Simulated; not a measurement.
PBE against PBE0 for [Ti(OH)4]+. Each level is taken at its own relaxed geometries (where no basis is named, def2-TZVP; DFT functionals carry a dispersion term only where D3 is named).

The structure compared is the lowest at PBE0 among those that both levels reach and that pass the checks made (modes over 15 cm⁻¹, clear bonding, no singlet with degenerate open orbitals and, where defined, T1 under 0.022 for singlets or 0.03 for open shells and <S²> within 0.1 of the pure value). Its geometry at PBE0:

```xyz
9

Ti    -0.0708    -0.1167     0.2079
O      1.1562    -0.2109    -1.2207
H      1.9643     0.3174    -1.3350
O      0.5808     0.3562     1.7343
H      0.7548     0.4022     2.6798
O     -0.4364     1.3797    -0.8791
H     -0.9156     1.3869    -1.7249
O     -1.2217    -1.4009     0.1367
H     -1.8116    -2.1141     0.4010
```
Charge +1, spin multiplicity 2.

```json
[
 {"quantity": "mean O–H bond of the doublet (Å)", "PBE": "(withheld)", "r2SCAN": "0.970", "B3LYP (VWN5)": "0.970", "PBE0": "0.967"},
 {"quantity": "shortest O–Ti bond of the doublet (Å)", "PBE": "(withheld)", "r2SCAN": "1.738", "B3LYP (VWN5)": "1.738", "PBE0": "1.726"},
 {"quantity": "longest O–Ti bond of the doublet (Å)", "PBE": "(withheld)", "r2SCAN": "1.892", "B3LYP (VWN5)": "1.897", "PBE0": "1.886"},
 {"quantity": "highest mode of the doublet (cm⁻¹)", "PBE": "(withheld)", "r2SCAN": "3818", "B3LYP (VWN5)": "3816", "PBE0": "3877"},
 {"quantity": "harmonic zero-point energy of the doublet (kcal/mol)", "PBE": "(withheld)", "r2SCAN": "31.85", "B3LYP (VWN5)": "31.88", "PBE0": "32.44"}
]
```

Problem. Estimate the withheld PBE values from the levels shown.

Solution. 
- mean O–H bond of the doublet (Å), PBE: 0.979
- shortest O–Ti bond of the doublet (Å), PBE: 1.748
- longest O–Ti bond of the doublet (Å), PBE: 1.902
- highest mode of the doublet (cm⁻¹), PBE: 3724
- harmonic zero-point energy of the doublet (kcal/mol), PBE: 30.94

PBE − PBE0: mean O–H bond of the doublet (Å) +0.011; shortest O–Ti bond of the doublet (Å) +0.022; longest O–Ti bond of the doublet (Å) +0.016; highest mode of the doublet (cm⁻¹) -153; harmonic zero-point energy of the doublet (kcal/mol) -1.50.

From some starts the two end differently, for example:
- multiplicity 4: PBE gives same bonds, four-coordinate with largest angles of 149° and 142° (C1 minimum); PBE0 gives same bonds, four-coordinate with largest angles of 131° and 131° (S4 minimum, +77.1 kcal/mol above the structure compared).

Open shells are unrestricted. Only some starts were tried; other isomers or loose complexes may lie lower. Modes are matched by rank, not by symmetry. The multiplicity alone is fixed; the levels may sit in different spatial states. 

PBE0 is itself an approximate functional, so these are differences between two approximations. Differences are taken before rounding.
Like structures have the same bonds, angles within 12° and torsions within 30°; open shells and d-metal species must also agree within 0.045 Å and 12 % in the top mode, and such a diatomic may not be both longer by over 0.015 Å and stiffer by over 3 % at one level, to screen out the grossest mismatches of electronic state.
Bonds are judged by distance (1.2 times the sum of covalent radii, 1.32 for bridging hydrogen, 1.5 where pieces are held stiffly; atoms across a flat four-ring of two O, N, S or halogen bridges, and doubly bridged s-block atoms, are not joined).
